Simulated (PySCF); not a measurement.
Intended: CH5Si (SMILES C[SiH2]), doublet, at a GFN2-xTB geometry, HF/6-311G** in PySCF.

The PySCF input:
```python
from pyscf import gto, scf

mol = gto.Mole()
mol.atom = '''
    C    -1.192432   -0.167844    0.128286
    Si    0.664355    0.085045   -0.142966
    H    -1.777847    0.572435   -0.410162
    H    -1.513355   -1.150629   -0.206068
    H    -1.445252   -0.081555    1.184418
    H     1.111803    1.431801    0.190416
    H     1.478274   -0.955617    0.473202
'''
mol.basis = '6-311g**'
mol.charge = 0
mol.verbose = 5
mol.build()

mf = scf.UHF(mol)
mf.kernel()
```

Output, abridged:

```
Traceback (most recent call last):
  File "input.py", line 16, in <module>
  File "site-packages/pyscf/gto/mole.py", line 2604, in build
  File "site-packages/pyscf/gto/mole.py", line 2392, in nelec
RuntimeError: Electron number 25 and spin 0 are not consistent
Note mol.spin = 2S = Nalpha - Nbeta, not 2S+1
```

### Question
Why isn't this the intended calculation, and what should change?

### Answer
spin was left out for an open shell. The program stops before any SCF cycle: `RuntimeError: Electron number 25 and spin 0 are not consistent`. Mend: spin=1.
```diff
 mol.charge = 0
+mol.spin = 1
 mol.build()
```
The mended run converges to -329.68668 Eh.
